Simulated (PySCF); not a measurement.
C3H6FNSi, SMILES [C@H](N)(C#C)[SiH2]F. Heavy atoms are numbered as in [CH:1]#[C:2][C@H:3]([NH2:4])[SiH2:5][F:6]. Hydrogens are named by the atom that carries them.

The structure is a stationary point at PBE-D3(BJ)/def2-SVP. The structure was generated by enumeration; whether it is a known compound was not checked. Other conformers were not sampled.

Computed with r2SCAN/def2-TZVP run with PySCF.

Atomic charges (e), one atom of each kind:

```json
[
 {"atom": "C1 (CH)", "Löwdin": "-0.10", "IAO": "-0.25", "meta-Löwdin": "-0.23", "Mulliken": "-0.09"},
 {"atom": "C2", "Löwdin": "-0.13", "IAO": "-0.04", "meta-Löwdin": "-0.04", "Mulliken": "-0.12"},
 {"atom": "C3 (CH)", "Löwdin": "-0.42", "IAO": "-0.29", "meta-Löwdin": "-0.22", "Mulliken": "-0.16"},
 {"atom": "N4 (NH2)", "Löwdin": "-0.13", "IAO": "-0.57", "meta-Löwdin": "-0.49", "Mulliken": "-0.47"},
 {"atom": "Si5 (SiH2)", "Löwdin": "0.27", "IAO": "1.08", "meta-Löwdin": "0.93", "Mulliken": "0.51"},
 {"atom": "F6", "Löwdin": "-0.05", "IAO": "-0.54", "meta-Löwdin": "-0.51", "Mulliken": "-0.35"},
 {"atom": "H on C1", "Löwdin": "0.13", "IAO": "0.21", "meta-Löwdin": "0.18", "Mulliken": "0.19"},
 {"atom": "H on C3", "Löwdin": "0.17", "IAO": "0.17", "meta-Löwdin": "0.14", "Mulliken": "0.11"},
 {"atom": "H on N4", "Löwdin": "0.16", "IAO": "0.26", "meta-Löwdin": "0.22", "Mulliken": "0.23"},
 {"atom": "H on Si5", "Löwdin": "-0.04", "IAO": "-0.14", "meta-Löwdin": "-0.11", "Mulliken": "-0.04"}
]
```

**Question.** Give the Mayer and Wiberg (Löwdin basis) orders of the bonds. (Estimate from the structure and the level; the computed values follow.)

**Answer.** 
```tsv
bond	Mayer	Wiberg
C1–C2	2.73	2.90
C2–C3	1.21	1.32
C3–N4	0.98	1.39
C3–Si5	0.99	1.00
Si5–F6	1.03	1.64
```
